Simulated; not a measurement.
Born–Oppenheimer molecular dynamics of C₂H₇As (10 atoms, charge 0, multiplicity 1). It starts at the highest image of a converged band. Of that band: Neighbouring images differ by up to 2.1 eV, so the band resolves the path poorly. A vibrational analysis at the climbing image gives one clearly imaginary mode, 1074i cm⁻¹: a first-order saddle point.

The calculation used an electronic-structure code, RKS B3LYP/def2-mTZVP.

```
ensemble                      : NVE (velocity Verlet)
time step                     : 0.5 fs
steps asked                   : 200
starting velocities drawn for : 100 K
seed                          : 11806
```

Frames 5 fs apart, positions in Å, forces in eV/Å.

Velocities at 35.0 fs (Å/ps):

```
C 2.36 -1.22 -2.25
As -1.50 -0.18 0.12
C 1.64 -1.00 2.06
H -6.98 9.35 -6.01
H -6.26 -11.15 -3.67
H 7.00 -0.04 -0.14
H 20.59 24.15 24.12
H 13.69 25.30 12.10
H 8.68 3.67 3.95
H 26.76 -11.53 -36.88
```

```xyz
10
Properties=species:S:1:pos:R:3:forces:R:3 time_fs=35.0 energy_less_start_eV=-0.193 T=287
C -1.027 0.728 -0.824 -0.35 0.09 0.66
As 0.519 -0.411 -0.462 0.47 0.28 -3.77
C 0.924 -0.631 1.247 0.57 -0.24 1.31
H -1.806 0.392 -0.105 0.43 0.27 -0.55
H -1.364 0.574 -1.851 0.06 0.21 0.10
H -0.792 1.787 -0.608 -0.12 -0.57 -0.24
H 1.499 -0.072 -1.723 0.14 1.36 1.11
H 0.471 -1.366 -1.659 -1.19 -1.35 0.98
H 1.208 -1.644 1.518 0.00 0.04 -0.01
H 1.709 0.098 1.449 -0.01 -0.09 0.40
10
Properties=species:S:1:pos:R:3:forces:R:3 time_fs=40.0 energy_less_start_eV=-0.828 T=900
C -1.019 0.722 -0.833 -0.06 -0.43 -0.34
As 0.513 -0.411 -0.466 1.02 0.58 -2.02
C 0.940 -0.635 1.269 0.81 0.32 0.68
H -1.810 0.452 -0.166 -0.45 -0.26 0.57
H -1.375 0.553 -1.847 0.17 0.26 -0.14
H -0.767 1.746 -0.640 0.15 0.58 -0.10
H 1.597 0.187 -1.469 -0.49 0.39 0.81
H 0.402 -1.431 -1.545 -0.71 -1.11 0.06
H 1.247 -1.640 1.535 -0.19 -0.21 -0.07
H 1.825 0.022 1.322 -0.25 -0.12 0.55
10
Properties=species:S:1:pos:R:3:forces:R:3 time_fs=45.0 energy_less_start_eV=-0.914 T=983
C -1.016 0.712 -0.842 -0.94 0.56 0.24
As 0.509 -0.410 -0.477 0.63 -0.66 0.14
C 0.970 -0.635 1.304 0.31 -0.29 -0.37
H -1.855 0.478 -0.158 0.51 0.07 -0.33
H -1.352 0.586 -1.871 0.01 -0.02 -0.06
H -0.724 1.768 -0.700 -0.11 -0.50 0.05
H 1.598 0.543 -1.048 -0.40 -0.50 -0.54
H 0.179 -1.710 -1.383 0.38 1.11 0.41
H 1.237 -1.671 1.537 -0.50 0.05 0.04
H 1.900 -0.072 1.321 0.11 0.18 0.41
10
Properties=species:S:1:pos:R:3:forces:R:3 time_fs=50.0 energy_less_start_eV=-0.390 T=477
C -1.027 0.709 -0.852 -0.07 0.11 -0.91
As 0.508 -0.410 -0.487 0.76 0.20 2.65
C 1.007 -0.640 1.331 0.18 -0.31 -1.55
H -1.837 0.503 -0.182 -0.49 -0.16 0.23
H -1.326 0.615 -1.904 -0.16 -0.22 0.22
H -0.695 1.729 -0.743 0.04 0.34 0.33
H 1.506 0.795 -0.737 -0.06 -0.64 -1.13
H 0.024 -1.783 -1.147 0.46 0.70 -0.38
H 1.118 -1.699 1.554 -0.35 0.06 0.34
H 1.977 -0.139 1.418 -0.32 -0.06 0.19
10
Properties=species:S:1:pos:R:3:forces:R:3 time_fs=55.0 energy_less_start_eV=-0.225 T=318
C -1.043 0.710 -0.873 -0.31 0.27 0.55
As 0.509 -0.409 -0.490 1.12 1.52 3.76
C 1.046 -0.653 1.328 -0.70 -0.95 -2.02
H -1.881 0.502 -0.190 0.23 0.04 -0.36
H -1.339 0.598 -1.909 -0.21 -0.07 -0.24
H -0.671 1.729 -0.720 -0.36 -0.15 0.02
H 1.402 0.896 -0.683 0.35 -0.63 -0.96
H -0.035 -1.714 -1.000 -0.04 -0.74 -0.96
H 0.918 -1.697 1.642 -0.02 0.56 0.20
H 2.001 -0.206 1.562 -0.06 0.16 0.01
10
Properties=species:S:1:pos:R:3:forces:R:3 time_fs=60.0 energy_less_start_eV=-0.536 T=618
C -1.064 0.715 -0.889 -0.24 -0.26 -0.17
As 0.514 -0.404 -0.480 0.28 0.41 2.62
C 1.074 -0.681 1.287 -0.49 -0.34 -1.23
H -1.907 0.499 -0.246 -0.16 -0.15 0.19
H -1.387 0.568 -1.937 0.27 0.22 0.35
H -0.717 1.725 -0.689 -0.23 0.17 -0.22
H 1.377 0.843 -0.855 0.50 -0.73 -0.55
H -0.080 -1.757 -1.053 0.39 0.30 -0.34
H 0.707 -1.585 1.776 0.10 0.25 -0.16
H 1.987 -0.246 1.698 -0.41 0.13 -0.48
10
Properties=species:S:1:pos:R:3:forces:R:3 time_fs=65.0 energy_less_start_eV=-0.954 T=1023
C -1.090 0.716 -0.904 -0.12 -0.06 0.81
As 0.519 -0.398 -0.463 -0.57 0.01 0.55
C 1.091 -0.719 1.222 -0.65 -0.57 0.11
H -1.950 0.464 -0.277 0.21 -0.10 0.05
H -1.389 0.578 -1.929 0.06 -0.01 -0.56
H -0.819 1.752 -0.703 -0.05 0.03 -0.11
H 1.459 0.615 -1.157 0.10 -0.89 0.00
H -0.036 -1.743 -1.191 0.69 0.95 0.23
H 0.520 -1.402 1.864 0.13 0.15 -0.62
H 1.905 -0.242 1.734 0.21 0.48 -0.45
10
Properties=species:S:1:pos:R:3:forces:R:3 time_fs=70.0 energy_less_start_eV=-1.172 T=1233
C -1.118 0.715 -0.909 0.16 0.34 -0.56
As 0.523 -0.391 -0.444 -0.35 1.46 -2.14
C 1.098 -0.767 1.161 0.73 -0.32 1.76
H -1.963 0.404 -0.289 0.12 -0.05 -0.08
H -1.363 0.593 -1.987 0.10 -0.11 0.63
H -0.930 1.785 -0.740 0.03 -0.30 0.13
H 1.561 0.192 -1.451 -0.37 -0.15 0.88
H 0.146 -1.550 -1.292 -0.27 -0.78 -0.14
H 0.356 -1.191 1.831 0.03 -0.09 -0.10
H 1.840 -0.145 1.658 -0.17 0.01 -0.37
10
Properties=species:S:1:pos:R:3:forces:R:3 time_fs=75.0 energy_less_start_eV=-0.552 T=634
C -1.142 0.719 -0.921 0.79 -0.21 0.26
As 0.526 -0.381 -0.432 -0.69 0.44 -4.48
C 1.115 -0.823 1.133 0.28 -0.41 2.58
H -1.952 0.326 -0.314 -0.08 -0.08 0.00
H -1.325 0.578 -1.966 -0.26 -0.26 -0.61
H -1.033 1.778 -0.746 0.21 0.28 0.30
H 1.597 -0.249 -1.553 0.09 1.28 0.94
H 0.267 -1.507 -1.407 -1.09 -0.84 0.54
H 0.223 -0.992 1.762 0.62 -0.07 0.14
H 1.758 -0.034 1.511 0.14 -0.13 0.33
10
Properties=species:S:1:pos:R:3:forces:R:3 time_fs=80.0 energy_less_start_eV=-0.373 T=461
C -1.153 0.721 -0.932 0.37 -0.26 -0.41
As 0.526 -0.368 -0.433 -1.15 -1.83 -4.02
C 1.139 -0.883 1.154 0.01 0.94 1.63
H -1.950 0.240 -0.345 0.26 0.22 -0.15
H -1.331 0.521 -2.007 0.02 0.34 0.57
H -1.092 1.796 -0.697 0.08 -0.52 -0.14
H 1.647 -0.417 -1.448 0.35 1.38 0.09
H 0.155 -1.639 -1.398 -0.55 0.78 1.33
H 0.210 -0.820 1.737 0.23 -0.49 0.65
H 1.701 0.033 1.426 0.36 -0.55 0.45
10
Properties=species:S:1:pos:R:3:forces:R:3 time_fs=85.0 energy_less_start_eV=-0.819 T=891
C -1.153 0.715 -0.948 0.91 -0.65 0.28
As 0.523 -0.362 -0.446 -0.82 -1.63 -0.77
C 1.162 -0.927 1.207 -0.69 1.66 0.45
H -1.911 0.185 -0.392 -0.23 -0.08 0.34
H -1.341 0.527 -1.986 -0.06 0.28 -0.68
H -1.129 1.747 -0.664 0.06 0.55 -0.04
H 1.762 -0.271 -1.312 -0.30 0.58 -0.30
H -0.082 -1.623 -1.112 0.24 0.38 0.09
H 0.267 -0.761 1.845 0.22 -0.71 0.24
H 1.736 -0.013 1.447 0.66 -0.37 0.39
10
Properties=species:S:1:pos:R:3:forces:R:3 time_fs=90.0 energy_less_start_eV=-0.696 T=773
C -1.138 0.701 -0.962 0.02 0.51 -0.22
As 0.517 -0.359 -0.462 0.18 0.07 2.30
C 1.175 -0.938 1.270 0.07 1.55 -0.75
H -1.896 0.136 -0.389 0.25 0.37 -0.28
H -1.357 0.602 -2.045 0.12 0.08 0.57
H -1.150 1.760 -0.654 0.08 -0.48 -0.18
H 1.805 0.007 -1.237 -0.93 -0.43 -0.24
H -0.286 -1.550 -0.805 0.31 -0.95 -1.04
H 0.367 -0.857 2.012 -0.07 -0.36 -0.18
H 1.906 -0.154 1.554 -0.03 -0.35 0.00
```

Of the whole run (100 fs, mean temperature of the second half 680 K): The conserved energy stayed within 0.14 meV per atom of its start (net change 0.021 meV per atom), so the integration is sound. The kinetic energy rose, since the run started high on the potential surface and went downhill. A run of 0.1 ps of so small a system gives no equilibrium averages. The orbitals stay closed-shell, which can raise the energy where a bond breaks towards radicals; this wasn't checked here.

Time of the run: 11 min on 2 threads of Intel(R) Xeon(R) Platinum 8259CL CPU @ 2.50GHz (Skylake/Cascade Lake) (shared host), peak memory 0.23 GiB.
